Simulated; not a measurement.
`CB[SiH]([SiH3])Cl` + H₂ → `[SiH3][SiH2]Cl` + `BC`  (hydrogenolysis of the Si–B bond)

Calculated with an electronic-structure code (gas phase, PBE0-D4/def2-TZVP geometries, no zero-point term in ΔE). CCSD(T)/CBS is the MP2 limit (def2-TZVPP, def2-QZVPP) plus CCSD(T) − MP2 in def2-TZVPP, frozen cores. This one scheme is used for every species. One conformer a species, not always the lowest.

`CB[SiH]([SiH3])Cl`:

```xyz
13

C    -1.056   -1.809    1.039
B    -0.225   -1.293   -0.158
Si   -0.382    0.559   -0.913
Si    1.493    1.845   -0.333
Cl   -2.058    1.557   -0.189
H    -1.205   -2.892    1.051
H    -0.414   -1.594    1.913
H    -1.999   -1.289    1.218
H     0.647   -1.977   -0.622
H    -0.499    0.537   -2.398
H     2.722    1.234   -0.907
H     1.629    1.892    1.148
H     1.348    3.231   -0.850
```

H₂:

Z-matrix (Å, degrees):
```
H
H 1 0.746
```

`[SiH3][SiH2]Cl`:

Cartesian coordinates in Å:
```
Si 0.971 -0.404 0.588
Si -0.863 0.307 -0.675
Cl -2.078 1.471 0.521
H 1.864 -1.244 -0.256
H 0.497 -1.204 1.747
H 1.728 0.778 1.077
H -0.447 1.133 -1.837
H -1.672 -0.837 -1.165
```

`BC`:

Z-matrix (Å, degrees):
```
C
B 1 1.548
H 1 1.091 2 115.2
H 1 1.105 2 103.3 3 -114.8
H 1 1.091 2 115.2 3 130.4
H 2 1.199 1 120.9 3 -157.0
H 2 1.199 1 120.9 3 26.7
```

| species | CCSD(T)/CBS(def2) energy (Eh) |
| --- | --- |
| `CB[SiH]([SiH3])Cl` | -1105.62411 |
| H₂ | -1.17544 |
| `[SiH3][SiH2]Cl` | -1040.97629 |
| `BC` | -65.83255 |

Problem. Work out ΔE.

Solution. ΔE = (-1040.97629) + (-65.83255) − (-1105.62411) − (-1.17544) = -0.00929 Eh = -5.8 kcal/mol.

Largest T1 diagnostic among the species: 0.012.

In def2-TZVPP, CCSD(T) changes the Hartree–Fock value by +8.3 kcal/mol (the triples alone add +1.5 kcal/mol) and MP2 changes it by +8.5 kcal/mol. The D4 term adds +3.2 kcal/mol with B3LYP and +1.9 kcal/mol with PBE0; it sums over pairs of atoms, weighted by their polarisabilities, and B3LYP, whose exchange is more repulsive, gets the larger term. From PBE to PBE0 (25 % exact exchange), in def2-TZVPP and without D4, ΔE moves by −1.8 kcal/mol.

B3LYP here is the variant with VWN-RPA as its local correlation; programs differ in this.

Wall times of runs on species here (2 to 13 atoms): PBE0-D4/def2-TZVPP single point (4 runs), 0.05 to 4.8 s each on 2 to 4 threads; CCSD(T)/def2-QZVPP single point (2 runs), 0.15 to 6.5 s each on 2 threads, plus one NVIDIA H100 GPU for one of the runs; PBE0-D4/def2-TZVP relaxation (4 runs), 0.15 to 48 s each on 2 to 4 threads; CCSD(T)/def2-TZVPP single point (4 runs), 0.1 s to 4.5 min each on 2 to 4 threads; MP2/def2-QZVPP single point (2 runs), 12 to 33 s each on 2 to 4 threads; PBE0-D4/def2-TZVP vibrational analysis (3 runs), 0.15 to 69 s each on 2 threads. The processor was Arm Neoverse V1 (where recorded). Some hosts and some GPUs were shared, and the program was a development build.
